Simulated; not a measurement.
Values are calculated unless marked as measured or tabulated.
Ionisation ladder of mendelevium, from Md42+ to Md52+. Each ion is in the ground configuration listed by NIST, and IE = E(next ion) - E(this ion). Code: a radial shooting solver on a logarithmic mesh with Libxc functionals. Model: scalar-relativistic Kohn-Sham, r2SCAN, spin-polarised, spherical densities, finite nucleus; open shells are filled with parallel spins first (spin-orbit coupling, left out, can overturn this in heavy ions); meta-GGA in the generalised Kohn-Sham scheme; Fermi nuclear charge, rms radius 5.89 fm (estimated from 0.836 A^(1/3) + 0.57 fm).

species,configuration,E (hartree),"IE, Delta-SCF (eV)",-e(HOMO) (eV),HOMO,<r> HOMO (bohr),"IE, NIST (eV)",kind,error (eV)
Md42+,[Kr] 4d10 4f13,-34647.8495,2080.3,2043.5,4f down,0.283,1930,theory,+150.3
Md43+,[Kr] 4d10 4f12,-34571.4013,2156.2,2119.0,4f down,0.281,2020,theory,+136.2
Md44+,[Kr] 4d10 4f11,-34492.1632,2233.0,2195.4,4f down,0.279,2110,theory,+123.0
Md45+,[Kr] 4d10 4f10,-34410.1029,2310.6,2272.7,4f down,0.276,2200,theory,+110.6
Md46+,[Kr] 4d10 4f9,-34325.1896,2389.0,2350.8,4f down,0.274,2290,theory,+99.0
Md47+,[Kr] 4d10 4f8,-34237.3939,2468.2,2429.6,4f down,0.272,2390,theory,+78.2
Md48+,[Kr] 4d10 4f7,-34146.6880,2575.0,2535.2,4f up,0.269,2480,theory,+95.0
Md49+,[Kr] 4d10 4f6,-34052.0569,2657.5,2617.3,4f up,0.267,2580,theory,+77.5
Md50+,[Kr] 4d10 4f5,-33954.3961,2740.8,2700.2,4f up,0.265,2680,theory,+60.8
Md51+,[Kr] 4d10 4f4,-33853.6740,2824.9,2784.0,4f up,0.263,2760,theory,+64.9
Md52+,[Kr] 4d10 4f3,-33749.8600,2909.9,2868.6,4f up,0.261,2860,theory,+49.9

Reference values: NIST Atomic Spectra Database (exp. = measured, semi-emp. = semi-empirical, theory = theoretical value adopted there). The ionisation energy per charge of the ion left behind rises most, in proportion, at Md48+ ([Kr] 4d10 4f7), from 51.422 to 52.552 eV. Open shells are spherical and high-spin; term and fine-structure splittings are not resolved. Spin-orbit splitting is averaged out at the scalar-relativistic level.

Run times: 12 timed runs behind this took 0.19 to 3.8 s of wall time each (median 0.21 s), on one thread (processor not recorded).
